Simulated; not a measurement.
Results of a calculation; reference values are marked as such.
Q: Spin polarisation of the 6p4 shell in Po. Start: [Hg] 6p(up 2, down 2); electrons of 6p are moved from spin down to spin up, other shells keep equal spins. Level of theory: scalar-relativistic Kohn-Sham, r2SCAN, spin-polarised, spherical densities, finite nucleus; meta-GGA in the generalised Kohn-Sham scheme; Fermi nuclear charge, rms radius of each element as measured or else 0.836 A^(1/3) + 0.57 fm (a radial shooting solver on a logarithmic mesh with Libxc functionals). Estimate the energy gained and the exchange splitting at a moment of 2 Bohr magnetons.

A: At moment 2 the spin-polarisation energy is -0.818 eV and the 6p exchange splitting 1.662 eV, that is 0.831 eV per Bohr magneton; E = -I m^2/4 would give I = 0.818 eV.

Cost: of two timed runs behind this, the shorter needed 0.36 s of wall time and the longer 0.38 s, on one thread (processor not recorded).
